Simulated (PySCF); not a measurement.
Choosing a molecule for a target property.

Each SMILES stands for a single optimised conformer of the isolated species, non-relativistic unless stated; the electronic structure was computed with PySCF and density fitting.

Dipoles, sizes and rotational constants follow the conformer. The torsions of the flexible species, by atom-mapped SMILES:
- `[CH3:1][C:2](=[O:3])[N:4]([SiH2:5][C:6]#[N:7])[CH:8]([CH3:9])[CH3:10]`: C1–C2–N4–Si5 180°, C2–N4–Si5–C6 69°, C2–N4–C8–C9 115°
- `[CH2:1]=[CH:2][CH2:3][C:4]#[C:5][SiH2:6][PH:7][SiH2:8][CH3:9]`: C1–C2–C3–C4 -3°, C5–Si6–P7–Si8 153°, Si6–P7–Si8–C9 72°
- `[CH3:1][C:2]([CH3:3])([CH3:4])[SiH2:5][CH2:6][C:7]([F:8])([F:9])[F:10]`: C1–C2–Si5–C6 -61°, C2–Si5–C6–C7 180°, Si5–C6–C7–F8 -60°
- `[CH3:1][NH:2][Si@@H:3]([CH3:4])/[CH:5]=[C:6](\[C:7]#[N:8])[O:9][CH3:10]`: C1–N2–Si3–C4 59°, N2–Si3–C5–C6 -59°, C5–C6–O9–C10 0°
- `[N:1]#[C:2][C@@H:3]1[CH2:4][CH2:5][C@H:6]1[NH:7][SiH2:8][F:9]`: C5–C6–N7–Si8 -162°, C6–N7–Si8–F9 -179°

Problem. Wanted: smallest rotational constant above 0.55 GHz (GFN2-xTB) and HOMO energy below -7.5 eV (PBE0/pcSseg-1), at GFN2-xTB geometries. Which candidate meets both?
A. `C=CCC#C[SiH2]P[SiH2]C`
B. `CC(=O)N([SiH2]C#N)C(C)C`
C. `CN[Si@@H](C)/C=C(\C#N)OC`
D. `FC(F)(F)C[SiH2]C(C)(C)C`

Solution. B. Computed values:
| species | smallest rotational constant | HOMO energy |
| --- | --- | --- |
| C=CCC#C[SiH2]P[SiH2]C | 0.284 GHz | -7.13 eV |
| FC(F)(F)C[SiH2]C(C)(C)C | 0.501 GHz | -8.16 eV |
| CN[Si@@H](C)/C=C(\C#N)OC | 0.601 GHz | -6.59 eV |
| CC(=O)N([SiH2]C#N)C(C)C | 0.724 GHz | -7.96 eV |

Problem. Wanted: dipole moment above 5 D (PBE0/pcSseg-1) and HOMO–LUMO gap above 7 eV (PBE0/pcSseg-1), at GFN2-xTB geometries. Which candidate meets both?
A. `C=CCC#C[SiH2]P[SiH2]C`
B. `CC(C)(C)[SiH2]CC(F)(F)F`
C. `[C@@H]1([C@H](C#N)CC1)N[SiH2]F`
D. `CC(=O)N([SiH2]C#N)C(C)C`
E. `CN[Si@@H](C)/C=C(\C#N)OC`

Solution. D. Computed values:
```
                       species  dipole moment  HOMO–LUMO gap
         C=CCC#C[SiH2]P[SiH2]C         0.92 D        6.86 eV
       CC(C)(C)[SiH2]CC(F)(F)F         3.10 D        9.02 eV
      CN[Si@@H](C)/C=C(\C#N)OC         3.45 D        5.23 eV
[C@@H]1([C@H](C#N)CC1)N[SiH2]F         3.62 D        7.36 eV
       CC(=O)N([SiH2]C#N)C(C)C         6.70 D        7.62 eV
```

Cost: 5 timed runs behind this (PBE0/pcSseg-1 NMR shielding; inputs of 18 to 23 atoms) took 70 s to 2.1 min of wall time each (median 1.8 min), on one thread of Arm Neoverse N1 or Arm Neoverse V1. The hosts were shared with other jobs, which can slow a run.
